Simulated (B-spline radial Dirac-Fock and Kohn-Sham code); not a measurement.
## Po³⁺: input and output of one calculation

ΔSCF core binding energies without Breit or QED terms, calculated with a radial atomic solver. Keys: rel is the Hamiltonian (dirac, or spin-free x2c and nr, where L3 and M5 stand for the whole 2p and 3d shells), method is hf or an exchange,correlation pair (spin-unpolarised, also for the hole states), nuc the nuclear model, radius_factor scales its radius, rmax is the box in bohr, h the logarithmic mesh step, order the B-spline order, points the quadrature points per cell, c_factor scales the speed of light, and damp, ndamp, maxit and tol steer the iteration. The run stops when the commutator error falls below 10·tol·max(1, Z/10), or the numerical noise floor, and the energy has settled to about 1e-8 Ha; the virial ratio is −V/T.

Input (task.json):

```json
{"items": [{"Z": 84, "q": 3, "cfg": [[1, 0, 2], [2, 0, 2], [2, 1, 6], [3, 0, 2], [3, 1, 6], [3, 2, 10], [4, 0, 2], [4, 1, 6], [4, 2, 10], [4, 3, 14], [5, 0, 2], [5, 1, 6], [5, 2, 10], [6, 0, 2], [6, 1, 1]], "A": 209, "rrms": 5.5628, "do": "settings", "holes": ["K", "L3", "M5"],
  "settings": [{"rel": "dirac", "method": "hf", "nuc": "fermi", "radius_factor": 1.0, "rmax": 45.0, "h": 0.3, "order": 8, "points": 10, "c_factor": 1.0, "maxit": 60, "damp": 0.2, "ndamp": 3, "tol": 1e-08}]}]}
```

Command: `python xray2_run.py task.json out`

Ground-state iterations:

```
iter   energy (Ha)        error
   1   -22227.42013891  2.33e+00
   2   -22228.97249014  9.77e-02
   3   -22229.04034331  2.20e-02
   4   -22229.04268880  7.16e-03
   5   -22229.04289102  5.58e-03
   6   -22229.04317610  8.87e-05
   7   -22229.04317634  2.34e-05
   8   -22229.04317635  2.16e-06
   9   -22229.04317635  5.21e-07
```

The ground state converged in 9 iterations, with total energy -22229.04318 Ha, virial ratio 1.85258 and highest orbital energy -33.36 eV. ΔSCF binding energies: K (1s) 93670.3 eV, L3 (2p3/2) 13891.3 eV, M5 (3d5/2) 2723.3 eV.
